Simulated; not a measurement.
Values are calculated unless marked as measured or tabulated.
Species: Au IV. Configuration: [Xe] 4f14 5d8. Level of theory: Dirac Kohn-Sham, PBE, spin-unpolarised, spherical densities, finite nucleus; open shells fill j = l - 1/2 first; Fermi nuclear charge, rms radius 5.4371 fm (a radial shooting solver on a logarithmic mesh with Libxc functionals).

Unscreened Slater integrals over Kohn-Sham orbitals (hartree). Large and small components are both included.

integral           value
F0(5d5/2,5d5/2)  0.62074
F2(5d5/2,5d5/2)  0.32425
F4(5d5/2,5d5/2)  0.21554
F0(5d5/2,5d3/2)  0.63029
F2(5d5/2,5d3/2)  0.32902
G2(5d5/2,5d3/2)  0.32858
G4(5d5/2,5d3/2)  0.21851
F0(5d5/2,5p3/2)  0.69964
F2(5d5/2,5p3/2)  0.35094
G1(5d5/2,5p3/2)  0.42689
G3(5d5/2,5p3/2)  0.26471
F0(5d5/2,5p1/2)  0.71898
G3(5d5/2,5p1/2)  0.24253
F0(5d3/2,5d3/2)  0.64037
F2(5d3/2,5d3/2)  0.33458
F0(5d3/2,5p3/2)  0.71409
F2(5d3/2,5p3/2)  0.36284
G1(5d3/2,5p3/2)  0.44817
G3(5d3/2,5p3/2)  0.27795
F0(5d3/2,5p1/2)  0.73503
G1(5d3/2,5p1/2)  0.41604
F0(5p3/2,5p3/2)  0.82448
F2(5p3/2,5p3/2)  0.44470
F0(5p3/2,5p1/2)  0.85965
G2(5p3/2,5p1/2)  0.45125
F0(5p1/2,5p1/2)  0.90162

Time and hardware: the calculation behind this needed 0.21 s of wall time on one thread (processor not recorded).
